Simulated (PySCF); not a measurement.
**Dipole response of Hs⁶⁹⁺ (hassium, charge +69)**

[Kr] 4d3, high-spin 4F determinant. Computed with PySCF 2.14 in an uncontracted even-tempered set (17 s from 12 bohr⁻², ratio 2.5; 11 p from 16 bohr⁻², ratio 2.5; 8 d from 16 bohr⁻², ratio 2.5; 4 f from 66 bohr⁻², ratio 2.7; 3 g from 99 bohr⁻², ratio 2.7), with no relativity, point nucleus. Coupled (time-dependent) response in atomic units; α is the mean over directions.

| method | mean α (bohr³) | C₆ (like pair) | S(−4) |
| --- | --- | --- | --- |
| UHF | 0.01030 | 0.001199 | 7.045e-05 |

S(−4) is the Cauchy moment in α(ω) = α(0) + S(−4) ω² + …

Spin-orbit coupling is absent.

α(iu) at UHF:

```
u (hartree)  α(iu) (bohr³)
          0        0.01030
       2.00        0.01003
       4.00       0.009301
       8.00       0.007311
       12.0       0.005555
       16.0       0.004313
       20.0       0.003474
       30.0       0.002328
       40.0       0.001782
       60.0       0.001260
        100      0.0008178
```

A single London oscillator, α(iu) = α/(1 + u²/ω²), gives C₆ = (3/4) ω α². Matching the computed C₆ needs ω = 4 × 0.001199 / (3 × 0.01030²) = 15.1 hartree.

For an ion, C₆ is the dispersion term alone; charge-induced terms of lower order in 1/R come first.

A non-relativistic calculation at this Z misses sizeable relativistic shifts. Spin-orbit coupling is strong in this species (close to jj coupling), so the high-spin LS determinant is a model state, not a physical level.
